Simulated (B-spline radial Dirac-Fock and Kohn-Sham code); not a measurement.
## Es⁺: non-radiative channels of the M4 vacancy

System: Es⁺, [Rn] 5f11 6d1 (not the ground configuration).

These are calculated numbers from a radial atomic solver; the model is independent-particle rates on relativistic LDA orbitals of the hole state (multipoles up to L = 3, Coulomb Auger matrix elements, transition energies from Dirac-Fock). Kinetic energies are configuration averages from the vacuum level; the two-hole energies are estimated from single-hole states.

```
transition  kinetic energy (eV)  width (meV)  share (%)
   M4-M5O4                70.73          205        4.7
   M4-M5O6                218.8          174        3.9
   M4-N1N4               1650.7          117        2.7
   M4-N2N4               1850.5          105        2.4
   M4-N1N6                    –         76.2        1.7
   M4-N3N4               2200.5          195        4.4
   M4-N2N6                    –         63.8        1.4
   M4-N2N7                    –         37.8        0.9
   M4-N4N4               2506.8          185        4.2
   M4-N4N5               2569.7          357        8.1
   M4-N4N6                    –          232        5.3
   M4-N4N7                    –          270        6.1
   M4-N5N6                    –          282        6.4
   M4-N4O3               3286.7         48.0        1.1
   M4-N4O4               3409.6         64.0        1.5
   M4-N4O5               3422.8         72.7        1.7
   M4-N6N6                    –          280        6.4
   M4-N6N7                    –          797       18.1
   M4-N5O4               3472.1         48.8        1.1
   M4-N6O4                    –         35.2        0.8
   M4-N6O5                    –         54.2        1.2
   M4-N6O6                    –         42.5        1.0
   M4-N6O7                    –         64.5        1.5
   M4-N7O6                    –         52.1        1.2
```

A dash stands for an energy that rests on an unreliable hole state.

The listed channels hold 88 % of the non-radiative rate. Summed by principal shells, of 4.40 eV in all: MNN 70.7 %, MNO 17.5 %, MMO 9.7 %, MOO 1.1 %, MNP 0.6 %, MMP 0.2 %.
